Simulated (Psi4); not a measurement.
MP2, SCS-MP2 and SOS-MP2 from spin components

System: HO4S (SMILES O=S(=O)([O-])O), charge -1, singlet, at a GFN2-xTB geometry (a gas-phase anion). Level: MP2/3-21G in Psi4 1.11. Sums are taken with unrounded values, so a last digit can differ.

Psi4 was given this input:
```
memory 2 GB

molecule {
-1 1
  O     1.38992049   -0.28176098   -0.58148330
  S    -0.13445586    0.02400851    0.02026324
  O     0.12119981   -0.01438956    1.45858623
  O    -0.97063154   -1.05348789   -0.46961795
  O    -0.49393968    1.33543365   -0.48378888
  H     1.77890124   -0.27049776    0.28621944
}

set basis 3-21g

energy('mp2')
print_variables()
```

It gave an SCF energy of -693.694119 Eh, a same-spin correlation energy of -0.151160 Eh and an opposite-spin one of -0.404590 Eh.

Task: Work out the MP2, SCS-MP2 (6/5 and 1/3) and SOS-MP2 (1.3 and 0) correlation and total energies.

Result: MP2: -0.404590 + (-0.151160) = -0.555750 Eh, total -694.249869 Eh, as the program printed. SCS-MP2: 1.2 × (-0.404590) + (-0.151160)/3 = -0.535895 Eh, total -694.230013 Eh. SOS-MP2: 1.3 × (-0.404590) = -0.525967 Eh, total -694.220085 Eh. Opposite spins carry 73 % of the MP2 correlation; same-spin pairs are already kept apart by exchange.
